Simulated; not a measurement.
Compare A (`BN=CC`) with its isomer B (`BNC=C`).

Computed with an electronic-structure code on PBE0-D4/def2-TZVP structures; ΔE is electronic, products minus reactants. CBS: MP2 limit from def2 TZ/QZ plus the TZ coupled-cluster correction, frozen cores. Functionals use def2-TZVPP. B3LYP here is the variant with VWN-RPA as its local correlation; programs differ in this. Each species was taken in one conformer, which may not be the lowest.

Which isomer does CCSD(T)/CBS put lower? Give the gap. (Best estimate.)

Computed: B, by 5.8 kcal/mol.

Give E(B) − E(A) in kcal/mol with PBE-D4, PBE0-D4, LDA (SPW92), B3LYP-D4, ωB97M-V, CCSD(T)/def2-SVP, BLYP-D4. (Best estimate.)

The program gave: PBE-D4 -2.2, PBE0-D4 -4.0, LDA (SPW92) -3.0, B3LYP-D4 -3.7, ωB97M-V -4.9, CCSD(T)/def2-SVP -3.4, BLYP-D4 -2.2. None reverses the order clearly.

Does the order hold for the free energy at 298.15 K (harmonic terms from PBE0-D4)? (Estimate.)

The calculation gave: Yes: G(B) − G(A) = -4.1 kcal/mol, for one conformer each.

Largest T1 diagnostic: 0.015.

From r2SCAN to r2SCAN0 (25 % exact exchange), in def2-TZVPP and without D4, E(B) − E(A) moves by −1.4 kcal/mol. In def2-TZVPP, CCSD(T) changes the Hartree–Fock value by +1.5 kcal/mol (the triples alone add +0.3 kcal/mol) and MP2 changes it by +1.0 kcal/mol.

Wall-clock times of runs on species here (10 atoms): BLYP-D4/def2-TZVPP single point (2 runs), 1.1 to 1.8 s each; PBE0-D4/def2-TZVP vibrational analysis (2 runs), 56 s to 1.7 min each. They ran on 2 to 4 threads of AMD EPYC 7R43 or Arm Neoverse V2. The hosts were shared, so the times are rough. The program was a development build.
